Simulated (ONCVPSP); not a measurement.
## actinium, ONCV: configuration errors across variants

```
Element                 : Ac
Generator               : ONCVPSP 4.0.1
Type                    : optimised norm-conserving Vanderbilt (ONCV)
Functional              : PBEsol
Relativity              : scalar-relativistic
Frozen core             : [Xe] 4f14 5d10
Valence charge          : 11
Reference configuration : 6s2 6p6 6d1 7s1 7p1
Partial waves           : 6s+7s: rc 3.05 bohr, ncon 3, nbas 7, qcut 3.1 1/bohr, 2 projectors; 6p+7p: rc 2.90 bohr, ncon 4, nbas 8, qcut 4.8 1/bohr, 2 projectors; 6d: rc 3.00 bohr, ncon 5, nbas 8, qcut 3.4 1/bohr, 2 projectors, debl 3 Ha; f scattering state at 0.21 Ha: rc 2.60 bohr, ncon 4, nbas 8, qcut 4.3 1/bohr, 2 projectors, debl 1.6 Ha
Local potential         : polynomial inside 2.20 bohr (lpopt 5, dvloc0 6 Ha)
Core correction         : polynomial model core, fcfact 0.75
```

In the f channel the program set the typed energies aside and used -0.044, 1.556 Ha.

All-electron excitation energies from the reference (eV): (1) 6s2 6p6 6d1 7s2 7p0 -2.878; (2) 6s2 6p6 6d1 7s1 7p0 3.420; (3) 6s2 6p6 6d1 7s0 7p0 14.658; (4) 6s2 6p6 6d0 7s0 7p0 31.701.

A true bound ghost makes a file unfit for plane-wave use even where its test errors are small: the radial tests pick states by their node count and pass the ghost by.

Errors AE − PS in meV (a dash: test not solved or not reliable):

```csv
change,(1),(2),(3),(4),bound ghosts,GHOST(+) flags above zero
base,-2.7,-1.7,-11,-4.5,none,none
"local potential polynomial inside 2.20 bohr (lpopt 5, dvloc0 0 Ha)",-2.5,-1.7,-10,-4.5,none,s
"local potential polynomial inside 2.20 bohr (lpopt 5, dvloc0 1 Ha)",-2.6,-1.7,-10,-4.5,none,none
"local potential polynomial inside 2.20 bohr (lpopt 5, dvloc0 2.5 Ha)",-2.6,-1.7,-10,-4.4,none,none
"local potential polynomial inside 2.20 bohr (lpopt 5, dvloc0 4 Ha)",-2.7,-1.7,-10,-4.5,none,none
"local potential polynomial inside 2.20 bohr (lpopt 5, dvloc0 8 Ha)",-2.8,-1.7,-11,-4.5,none,s
"local potential polynomial inside 2.20 bohr (lpopt 5, dvloc0 9.5 Ha)",-2.9,-1.7,-11,-4.4,p,"s, d"
```

Q: Give the same row for: local potential polynomial inside 2.20 bohr (lpopt 5, dvloc0 -2.5 Ha).

A: -2.1, -1.7, -9.9, -4.5; bound ghosts: none; GHOST(+) flags above zero: s, p.

Cost: 8 timed runs behind this took 5 to 5.2 s of wall time each (median 5 s), on one thread (processor not recorded).
